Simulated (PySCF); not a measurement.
Input for PySCF:
```python
from pyscf import gto, scf, dft

mol = gto.Mole()
mol.atom = '''
    O    -0.000000   -0.000000   -0.604911
    O     0.000000    0.000000    0.604911
'''
mol.basis = '6-311g**'
mol.charge = 0
mol.spin = 2
mol.verbose = 4
mol.symmetry = True
mol.build()

mf = dft.UKS(mol)
mf.xc = 'm062x'
mf.kernel()
mf.analyze()
```

Task: What does this run give for the <S^2>, HOMO energy?

Result: 
The <S^2> comes out as 2.010. The HOMO energy comes out as -10.92 eV.

These values belong to the state on which the SCF converged, which isn't shown to be the lowest.
